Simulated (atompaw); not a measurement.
# Building the PAW (atompaw) potential for phosphorus (P) (PBE, scalar-relativistic).

atompaw 4.2.0.5 was run on this input:

```
P 15
GGA-PBE scalarrelativistic loggrid 1500 logderivrange -3 5 201
3 3 0 0 0 0
3 1 3
0 0 0
c
c
v
c
v
2
1.60 1.30 1.50 1.40
y
0.05
n
y
1.05
n
y
0.2
n
custom rrkj vanderbiltortho sinc
bessel
1.60
1.60
1.60
1.60
1.60
PWSCFOUT
UPFDX 0.0125d0 UPFXMIN -7.d0 UPFZMESH 15.d0
END
```

Command:

```bash
atompaw < P.input > P.log
```

Output (summary file):

```
Completed calculations for P (AE)

 Exchange-correlation type: GGA, Perdew-Burke-Ernzerhof

 Radial integration grid is logarithmic
 r0 =   5.3031253E-04 h =   7.9546880E-03   n =      1500 rmax =   8.0000000E+01

 Scalar relativistic calculation

 AEatom converged in  32 iterations
   nz     =  15.00
   delta  =       8.970348567620E-17

 All Electron Orbital energies:
  n  l      occupancy      energy
  1  0      2.0000000E+00 -1.5318380E+02
  2  0      2.0000000E+00 -1.2788127E+01
  3  0      2.0000000E+00 -1.0267284E+00
  2  1      6.0000000E+00 -9.1500967E+00
  3  1      3.0000000E+00 -4.0474358E-01

 Total energy
   Total                    :     -683.80432759913162

 ---
 Completed calculations for P (SC)

 Exchange-correlation type: GGA, Perdew-Burke-Ernzerhof

 Radial integration grid is logarithmic
 r0 =   5.3031253E-04 h =   7.9546880E-03   n =      1500 rmax =   8.0000000E+01

 Scalar relativistic calculation

 SCatom converged in   1 iterations
   nz     =  15.00
   delta  =       4.189078590474E-17

 Valence Electron Orbital energies:
  n  l      occupancy      energy
   3  0      2.0000000E+00 -1.0267284E+00
   3  1      3.0000000E+00 -4.0474358E-01

 Total energy
   Total                    :     -683.80432760087933
   Valence                  :      -55.14064072563057

 PAW parameters:
       lmax =            2
         rc =    1.6095458087946815
        irc =         1009
   rc_shape =    1.3087263858286604
    rc_vloc =    1.5102767012112630
    rc_core =    1.4058957262889691
   Vloc: truncated form - Vps(r)=A.sin(qr)/r for r<rc
   Projector type: RRKJ pseudization + Vanderbilt ortho.
   Sinc^2 compensation charge shape zeroed at   1.3087E+00

 Number of basis functions     5
 No.   n  nodes  l      Energy         Cp coeff         Occ
  1    3    2    0   -0.1026728E+01  0.2058830E+03  0.2000000E+01
  2  999    3    0    0.5000000E-01  0.6802960E+02  0.0000000E+00
  3    3    1    1   -0.4047436E+00  0.3026549E+03  0.3000000E+01
  4  999    2    1    0.1050000E+01  0.6418892E+02  0.0000000E+00
  5  999    0    2    0.2000000E+00 -0.2592100E+01  0.0000000E+00

 Eigenvalues of overlap operator (in the basis of projectors):
    1        4.53287514E-01
    2        8.32770556E-01
    3        8.17211503E+00
    4        6.03761580E+02
    5        6.15617218E+02

 Orbital leakage outside PAW augmentation regions
   orb  is_core?  %out_of_sphere
   1 0    T           0.00
   2 0    T           0.07
   3 0    F          61.39
   2 1    T           0.14
   3 1    F          76.29

 Summary of PAW energies
   Total valence energy     :    -55.14065280180226
   Smooth energy            :     21.56949727252292
   One center               :    -76.71015007432518
   Smooth kinetic           :      4.61152147568273
   Vloc energy              :      1.82731097232572
   Smooth exch-corr         :     -3.77746808475127
   One-center xc            :    -42.20719878836105
```

The run took about 1.3 s on one core of a shared server CPU.
